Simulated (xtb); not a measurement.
xtb input (GFN2-xTB):

```bash
xtb mol.xyz --gfn 2 --sp --chrg 0 --uhf 0
```
mol.xyz:
```
2

C     -0.00000000    -0.00000000    -0.62355895
C      0.00000000     0.00000000     0.62355895
```

Output:

```
           -------------------------------------------------
          |                Calculation Setup                |
           -------------------------------------------------

           -------------------------------------------------
          |                 G F N 2 - x T B                 |
           -------------------------------------------------

        Reference                      10.1021/acs.jctc.8b01176
      * Hamiltonian:
        H0-scaling (s, p, d)           1.850000    2.230000    2.230000
        zeta-weighting                 0.500000
      * Dispersion:
        s8                             2.700000
        a1                             0.520000
        a2                             5.000000
        s9                             5.000000
      * Repulsion:
        kExp                           1.500000    1.000000
        rExp                           1.000000
      * Coulomb:
        alpha                          2.000000
        third order                    shell-resolved
        anisotropic                    true
        a3                             3.000000
        a5                             4.000000
        cn-shift                       1.200000
        cn-exp                         4.000000
        max-rad                        5.000000

          ...................................................
          :                      SETUP                      :
          :.................................................:
          :  # basis functions                   8          :
          :  # atomic orbitals                   8          :
          :  # shells                            4          :
          :  # electrons                         8          :
          :  max. iterations                   250          :
          :  Hamiltonian                  GFN2-xTB          :
          :  restarted?                      false          :
          :  GBSA solvation                  false          :
          :  PC potential                    false          :
          :  electronic temp.          300.0000000     K    :
          :  accuracy                    1.0000000          :
          :  -> integral cutoff          0.2500000E+02      :
          :  -> integral neglect         0.1000000E-07      :
          :  -> SCF convergence          0.1000000E-05 Eh   :
          :  -> wf. convergence          0.1000000E-03 e    :
          :  Broyden damping             0.4000000          :
          :  net charge                          0          :
          :  unpaired electrons                  0          :
          ...................................................

 iter      E             dE          RMSdq      gap      omega  full diag
   1     -4.1138452 -0.411385E+01  0.130E+01    2.34       0.0  T
   2     -4.1141470 -0.301803E-03  0.771E+00    2.34       1.0  T
   3     -4.1145754 -0.428378E-03  0.580E-01    2.31       1.0  T
   4     -4.1145704  0.496845E-05  0.883E-01    2.31       1.0  T
   5     -4.1145823 -0.118262E-04  0.213E-02    2.29       3.3  T
   6     -4.1145823 -0.620187E-08  0.440E-03    2.29      16.1  T
   7     -4.1145823 -0.276454E-09  0.383E-05    2.29    1845.9  T
   8     -4.1145823 -0.133227E-13  0.168E-07    2.29  100000.0  T

   *** convergence criteria satisfied after 8 iterations ***

         #    Occupation            Energy/Eh            Energy/eV
      -------------------------------------------------------------
         1        2.0000           -0.6638449             -18.0641
         2        2.0000           -0.5149517             -14.0125
         3        2.0000           -0.4771351             -12.9835
         4        2.0000           -0.4771351             -12.9835 (HOMO)
         5                         -0.3929088             -10.6916 (LUMO)
         6                         -0.2380776              -6.4784
         7                         -0.2380776              -6.4784
         8                          0.7304363              19.8762
      -------------------------------------------------------------
                  HL-Gap            0.0842263 Eh            2.2919 eV
             Fermi-level           -0.4350220 Eh          -11.8376 eV

 SCC (total)                   0 d,  0 h,  0 min,  0.002 sec
 SCC setup                      ...        0 min,  0.000 sec (  7.289%)
 Dispersion                     ...        0 min,  0.000 sec (  2.027%)
 classical contributions        ...        0 min,  0.000 sec (  1.268%)
 integral evaluation            ...        0 min,  0.000 sec ( 10.515%)
 iterations                     ...        0 min,  0.001 sec ( 61.585%)
 molecular gradient             ...        0 min,  0.000 sec ( 11.544%)
 printout                       ...        0 min,  0.000 sec (  5.149%)

         :::::::::::::::::::::::::::::::::::::::::::::::::::::
         ::                     SUMMARY                     ::
         :::::::::::::::::::::::::::::::::::::::::::::::::::::
         :: total energy              -4.031362965859 Eh    ::
         :: gradient norm              0.226026437486 Eh/a0 ::
         :: HOMO-LUMO gap              2.291913443566 eV    ::
         ::.................................................::
         :: SCC energy                -4.114582279222 Eh    ::
         :: -> isotropic ES           -0.003771963016 Eh    ::
         :: -> anisotropic ES          0.004237175527 Eh    ::
         :: -> anisotropic XC         -0.000499561906 Eh    ::
         :: -> dispersion             -0.000365102647 Eh    ::
         :: repulsion energy           0.083219313363 Eh    ::
         :: add. restraining           0.000000000000 Eh    ::
         :: total charge               0.000000000000 e     ::
         :::::::::::::::::::::::::::::::::::::::::::::::::::::

           -------------------------------------------------
          |                Property Printout                |
           -------------------------------------------------

    * Orbital Energies and Occupations

         #    Occupation            Energy/Eh            Energy/eV
      -------------------------------------------------------------
         1        2.0000           -0.6638449             -18.0641
         2        2.0000           -0.5149517             -14.0125
         3        2.0000           -0.4771351             -12.9835
         4        2.0000           -0.4771351             -12.9835 (HOMO)
         5                         -0.3929088             -10.6916 (LUMO)
         6                         -0.2380776              -6.4784
         7                         -0.2380776              -6.4784
         8                          0.7304363              19.8762
      -------------------------------------------------------------
                  HL-Gap            0.0842263 Eh            2.2919 eV
             Fermi-level           -0.4350220 Eh          -11.8376 eV

     #   Z          covCN         q      C6AA      α(0)
     1   6 C        0.981     0.000    35.905    10.064
     2   6 C        0.981    -0.000    35.905    10.064

 Mol. C6AA /au·bohr⁶  :        143.620005
 Mol. C8AA /au·bohr⁸  :       4153.740132
 Mol. α(0) /au        :         20.128934

Wiberg/Mayer (AO) data.
largest (>0.10) Wiberg bond orders for each atom

 ---------------------------------------------------------------------------
     #   Z sym  total        # sym  WBO       # sym  WBO       # sym  WBO
 ---------------------------------------------------------------------------
     1   6 C    3.641 --     2 C    3.641
     2   6 C    3.641 --     1 C    3.641
 ---------------------------------------------------------------------------

Topologies differ in total number of bonds
Writing topology from bond orders to xtbtopo.mol

molecular dipole:
                 x           y           z       tot (Debye)
Note: The following floating-point exceptions are signalling: IEEE_DENORMAL
normal termination of xtb
 q only:        0.000       0.000      -0.000
   full:        0.000       0.000      -0.000       0.000
molecular quadrupole (traceless):
                xx          xy          yy          xz          yz          zz
 q only:       -0.000       0.000      -0.000       0.000       0.000       0.000
  q+dip:       -1.606       0.000      -1.606       0.000       0.000       3.213
   full:       -0.886       0.000      -0.886       0.000       0.000       1.772

           -------------------------------------------------
          | TOTAL ENERGY               -4.031362965859 Eh   |
          | GRADIENT NORM               0.226026437486 Eh/α |
          | HOMO-LUMO GAP               2.291913443566 eV   |
           -------------------------------------------------

------------------------------------------------------------------------
------------------------------------------------------------------------
 total:
 SCF:
```

This is the closed-shell singlet, which by experiment is the ground state of C2, with the triplet slightly above it. At this geometry wB97M-V/def2-TZVPD puts the triplet 0.96 eV lower, the wrong order: the singlet is strongly multireference, and a single determinant describes it poorly.
